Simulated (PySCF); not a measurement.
A mixed set of molecules.

All values: CAM-B3LYP/def2-SVPD (PySCF) at GFN2-xTB geometries, gas phase, one conformer each. Core orbitals are frozen in the response; Δα² is half the sum of the squared differences of the principal polarisabilities.

Problem. Rank by dipole moment, highest first.
A. `[CH3:1][C@@:2]1([CH:3]([F:4])[F:5])[CH2:6][SiH2:7]1` with C1–C2–C3–F4 52°
B. `[Cl:1][CH2:2][C:3]1=[CH:4][CH:5]=[CH:6][CH2:7][CH2:8]1` with Cl1–C2–C3–C4 -108°, C3–C4–C5–C6 14°, C5–C6–C7–C8 -31°, C6–C7–C8–C3 45°, C2–C3–C8–C7 152°
C. `[CH3:1][CH2:2][C@H:3]([CH3:4])[SH:5]` with C1–C2–C3–C4 -66°, C2–C3–S5–H 65°
D. `[F:1][C@@H:2]1[CH2:3][CH2:4][C@H:5]([F:6])[SiH2:7]1` with F1–C2–C3–C4 -82°, C2–C3–C4–C5 -51°, C3–C4–C5–F6 161°, C4–C5–Si7–C2 -16°

Solution. A (2.85 D), D (2.68 D), B (2.18 D), C (1.85 D).

Problem. Rank by polarisability anisotropy Δα, lowest first.
A. `[CH3:1][CH2:2][C@H:3]([CH3:4])[SH:5]` with C1–C2–C3–C4 -66°, C2–C3–S5–H 65° (2-butanethiol)
B. `[CH3:1][C@@H:2]1[CH2:3][CH:4]=[CH:5][CH:6]=[C:7]1[Cl:8]` with C1–C2–C3–C4 -79°, C2–C3–C4–C5 -29°, C4–C5–C6–C7 12°, C1–C2–C7–C6 90°
C. `[Cl:1][CH2:2][C:3]1=[CH:4][CH:5]=[CH:6][CH2:7][CH2:8]1` with Cl1–C2–C3–C4 -108°, C3–C4–C5–C6 14°, C5–C6–C7–C8 -31°, C6–C7–C8–C3 45°, C2–C3–C8–C7 152°
D. `[F:1][C@@H:2]1[CH2:3][CH2:4][C@H:5]([F:6])[SiH2:7]1` with F1–C2–C3–C4 -82°, C2–C3–C4–C5 -51°, C3–C4–C5–F6 161°, C4–C5–Si7–C2 -16°

Solution. D (1.62 Å³), A (2.72 Å³), B (5.49 Å³), C (6.20 Å³).

Problem. Rank by mean static polarisability, lowest first.
A. `FC([C@]1([SiH2]C1)C)F`
B. `CC[C@H](C)S`
C. `C1=C(CCl)CCC=C1`
D. `C[C@@H]1CC=CC=C1Cl`

Solution. B (10.57 Å³), A (11.24 Å³), D (13.82 Å³), C (14.18 Å³).

All values together:

| SMILES | formula | μ (D) | HOMO (eV) | LUMO (eV) | α (Å³) | Δα (Å³) | electrons | α per electron (Å³) |
| --- | --- | --- | --- | --- | --- | --- | --- | --- |
| F[C@@H]1CC[C@H](F)[SiH2]1 | C4H8F2Si | 2.68 | -9.35 | 1.03 | 10.64 | 1.62 | 64 | 0.166 |
| C[C@@]1(C(F)F)C[SiH2]1 | C4H8F2Si | 2.85 | -8.53 | 0.73 | 11.24 | 2.55 | 64 | 0.176 |
| CC[C@H](C)S | C4H10S | 1.85 | -8.07 | 1.12 | 10.57 | 2.72 | 50 | 0.211 |
| C[C@@H]1CC=CC=C1Cl | C7H9Cl | 1.80 | -7.50 | 0.05 | 13.82 | 5.49 | 68 | 0.203 |
| ClCC1=CC=CCC1 | C7H9Cl | 2.18 | -7.62 | -0.09 | 14.18 | 6.20 | 68 | 0.209 |

Conformers: `[F:1][C@@H:2]1[CH2:3][CH2:4][C@H:5]([F:6])[SiH2:7]1` with F1–C2–C3–C4 -82°, C2–C3–C4–C5 -51°, C3–C4–C5–F6 161°, C4–C5–Si7–C2 -16°; `[CH3:1][C@@:2]1([CH:3]([F:4])[F:5])[CH2:6][SiH2:7]1` with C1–C2–C3–F4 52°; `[CH3:1][CH2:2][C@H:3]([CH3:4])[SH:5]` with C1–C2–C3–C4 -66°, C2–C3–S5–H 65°; `[CH3:1][C@@H:2]1[CH2:3][CH:4]=[CH:5][CH:6]=[C:7]1[Cl:8]` with C1–C2–C3–C4 -79°, C2–C3–C4–C5 -29°, C4–C5–C6–C7 12°, C1–C2–C7–C6 90°; `[Cl:1][CH2:2][C:3]1=[CH:4][CH:5]=[CH:6][CH2:7][CH2:8]1` with Cl1–C2–C3–C4 -108°, C3–C4–C5–C6 14°, C5–C6–C7–C8 -31°, C6–C7–C8–C3 45°, C2–C3–C8–C7 152°.

Cost: 5 timed runs behind this (TDDFT CAM-B3LYP/def2-SVPD; inputs of 15 to 17 atoms) took 26 to 91 s of wall time each (median 53 s), on one thread of various AMD EPYC and Arm Neoverse processors (where recorded). Some hosts were shared with other jobs, which can slow a run.
